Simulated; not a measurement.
Relaxations of different proposals for one formula. [ZnH2Cl]−. Multiplicity 1 throughout.

Level of theory: PBE/def2-TZVPD, restricted.

```tsv
	start	first stationary point	final structure	point group	ΔE (kcal/mol)
A	trigonal planar	minimum	same bonds, planar with angles of 112°, 112° and 137°	C2v	0.0
B	T-shaped, trans H/H	minimum	same bonds, planar with angles of 112°, 112° and 137°	C2v	0.0
C	pyramidal, angles summing to 284°	minimum	same bonds, planar with angles of 112°, 112° and 137°	C2v	0.0
D	T-shaped, trans Cl/H	minimum	same bonds, planar with angles of 112°, 112° and 137°	C2v	0.0
```

ΔE is the electronic energy of the final structure above the lowest one found. Bonds are judged by distance (1.2 times the sum of covalent radii, 1.32 for bridging hydrogen, 1.5 where pieces are held stiffly; atoms across a flat four-ring of two O, N, S or halogen bridges, and doubly bridged s-block atoms, are not joined). A few starts can't show that the lowest structure is among them.
